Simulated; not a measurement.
Polarisability of neutral mendelevium, [Rn] 5f13 7s2, at imaginary frequency. All-electron calculation, scalar-relativistic Kohn-Sham, LB94 model potential, spin-polarised, spherical densities, finite nucleus; open shells are filled with parallel spins first (spin-orbit coupling, left out, can overturn this in heavy ions); Fermi nuclear charge, rms radius 5.89 fm (estimated from 0.836 A^(1/3) + 0.57 fm). Program: a radial shooting solver on a logarithmic mesh with Libxc functionals. Response by self-consistent Sternheimer equations with the Hartree and adiabatic LDA kernel, the relativistic mass of each level held fixed and spin-orbit coupling left out.

| w (hartree) | alpha1(iw) (bohr^3) |
|---|---|
| 0.00266 | 76.07 |
| 0.0143 | 75.63 |
| 0.0360 | 73.26 |
| 0.0697 | 66.61 |
| 0.118 | 54.58 |
| 0.186 | 39.83 |
| 0.280 | 26.75 |
| 0.413 | 17.39 |
| 0.605 | 11.34 |
| 0.892 | 7.462 |
| 1.35 | 4.807 |
| 2.12 | 2.864 |
| 3.59 | 1.465 |
| 6.94 | 0.5644 |
| 17.5 | 0.1252 |

Static values: alpha1 = 76.09 bohr^3 (11.27 angstrom^3; uncoupled 131.9). C6 = 918.1, triple-dipole C9 = 48410 atomic units. One-pole (London) frequency 4 C6 / (3 alpha1^2) = 0.211 hartree, against 0.281 for minus the highest occupied eigenvalue. Recommended static value: 109 bohr^3 (Schwerdtfeger and Nagle, 2023 table).

Cost: the run behind this needed 6.9 s on one thread (processor not recorded).
